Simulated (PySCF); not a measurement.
**Relative stability**

The two ends of one reaction step of CH₅ClOSi, singlet (PBE0-D4/def2-TZVP).

A:

| atom | x (Å) | y (Å) | z (Å) |
| --- | --- | --- | --- |
| Si1 | -1.2623 | -0.7595 | -1.2903 |
| Cl2 | 0.6931 | -1.1554 | -2.0886 |
| H3 | -0.5086 | 1.4671 | -0.5225 |
| O4 | -0.6112 | 0.6434 | -0.0320 |
| C5 | 0.5149 | 0.4360 | 0.8438 |
| H6 | -1.1279 | -1.7232 | -0.1161 |
| H7 | 1.4218 | 0.2830 | 0.2596 |
| H8 | 0.2857 | -0.4627 | 1.4101 |
| H9 | 0.6072 | 1.2938 | 1.5102 |

B:

```
9
angstrom
Si -1.0023 -0.1010 -0.8407
Cl 0.2126 -0.5909 -2.4273
H -1.2214 1.3629 -0.9311
O -0.3084 -0.5075 0.5725
C 0.9054 0.0342 1.0505
H -2.2487 -0.8820 -0.9425
H 1.7483 -0.2931 0.4345
H 1.0548 -0.3223 2.0702
H 0.8779 1.1294 1.0608
```

Program: PySCF 2.14 with density fitting (its default auxiliary sets; JK sets also for MP2 and CCSD(T)). Basis: def2-TZVPP. Cores are frozen in the correlated methods. B3LYP uses VWN-RPA correlation.

Question: Which structure is lower at CCSD(T), and by how much? (Judge from chemistry; the value comes from the calculation.)

Answer: The calculation gives: B, by 52.19 kcal/mol (electronic energy, against the other). By their contacts, A is CH₅ClOSi ([CH3][OH][SiH][Cl]) and B is CH₅ClOSi ([CH3][O][SiH2][Cl]).

All methods give the same order:

| method | E(B) − E(A) (kcal/mol) |
| --- | --- |
| SPW92 | -47.38 |
| PBE-D4 | -47.69 |
| r2SCAN-D4 | -54.06 |
| PBE0-D4 | -50.92 |
| B3LYP-D4 | -50.89 |
| BHLYP-D4 | -54.44 |
| wB97M-V | -49.90 |
| HF | -58.88 |
| MP2 | -55.05 |
| CCSD | -53.03 |
| CCSD(T) | -52.19 |

The T1 diagnostic stays at or below 0.011.

Labels in which every atom is bracketed show which atoms are joined, not bond orders.

For scale, one of the runs: CCSD(T)/def2-TZVPP, 216 basis functions, launched by `OMP_NUM_THREADS=4 python run.py`. The run took 2.3 min on 4 CPU threads of an AMD EPYC 9R45 (shared host), with 3.2 GiB of host memory at its peak.
